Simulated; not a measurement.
Rn2+, 84 electrons, occupied as [Xe] 4f14 5d10 6p4 5f2 (not the ground configuration).

Calculated with a radial shooting solver on a logarithmic mesh with Libxc functionals: Dirac Kohn-Sham, BLYP, spin-unpolarised, spherical densities, finite nucleus; open shells are shared between the two j in proportion to 2j + 1; Fermi nuclear charge, rms radius 5.6915 fm.

Energy parts (hartree):
part                       energy
total                 -23609.3863
kinetic                27967.1505
electron-nucleus      -60066.5779
Hartree                 8914.5307
exchange-correlation    -424.4895

Orbitals (lengths in bohr, moments of r in powers of bohr; r(max) is where P^2 peaks):
orbital	occ.	eigenvalue (hartree)	<r>	r(max)	<r^4>	small-component weight
1s1/2	2	-3615.790	0.01505	0.009126	2.787e-07	1.09e-01
2s1/2	2	-658.6288	0.06253	0.05366	0.00003908	2.53e-02
2p1/2	2	-634.1130	0.05102	0.03889	0.00002274	2.55e-02
2p3/2	4	-533.0068	0.06045	0.04707	0.00003890	2.21e-02
3s1/2	2	-162.2081	0.1626	0.1511	0.001400	8.60e-03
3p1/2	2	-150.9980	0.1532	0.1403	0.001201	8.56e-03
3p3/2	4	-128.1315	0.1703	0.1568	0.001779	7.57e-03
3d3/2	4	-109.7894	0.1475	0.1212	0.001149	7.46e-03
3d5/2	6	-105.0009	0.1526	0.1257	0.001290	7.20e-03
4s1/2	2	-39.36964	0.3565	0.3380	0.02968	3.03e-03
4p1/2	2	-34.41289	0.3563	0.3347	0.03080	2.93e-03
4p3/2	4	-28.66371	0.3915	0.3674	0.04452	2.55e-03
4d3/2	4	-20.60646	0.3923	0.3569	0.04925	2.34e-03
4d5/2	6	-19.53517	0.4033	0.3666	0.05477	2.25e-03
4f5/2	6	-9.01580	0.4043	0.3185	0.06997	1.90e-03
4f7/2	8	-8.75685	0.4100	0.3229	0.07391	1.86e-03
5s1/2	2	-8.30178	0.7690	0.7205	0.6215	8.85e-04
5p1/2	2	-6.50084	0.8103	0.7484	0.7909	7.97e-04
5p3/2	4	-5.29359	0.8939	0.8222	1.173	6.72e-04
5d3/2	4	-2.70074	1.049	0.9190	2.478	4.88e-04
5d5/2	6	-2.53566	1.083	0.9457	2.813	4.61e-04
5f5/2	0.857143	-0.31591	2.719	1.813	189.5	8.60e-05
5f7/2	1.14286	-0.31020	2.788	1.874	206.7	8.13e-05
6s1/2	0	-1.62304	1.777	1.614	17.95	1.90e-04
6p1/2	1.33333	-1.15797	2.021	1.800	31.06	1.46e-04
6p3/2	2.66667	-0.98184	2.248	2.002	47.40	1.19e-04
6d3/2	0	-0.46707	3.246	2.781	221.1	5.70e-05
6d5/2	0	-0.45244	3.339	2.869	246.4	5.42e-05
7p1/2	0	-0.36753	4.737	4.397	879.2	3.23e-05
7p3/2	0	-0.33339	5.143	4.811	1212	2.83e-05

The highest occupied level is 5f7/2 at -8.441 eV. The configuration is held as typed, so some empty levels lie below it. The density falls to 0.001 e/bohr^3 at r = 4.49 bohr. The electron density at the nucleus is 3.76e+06 e/bohr^3.

Timing: the run behind this took 0.33 s of wall time on one thread (processor not recorded).
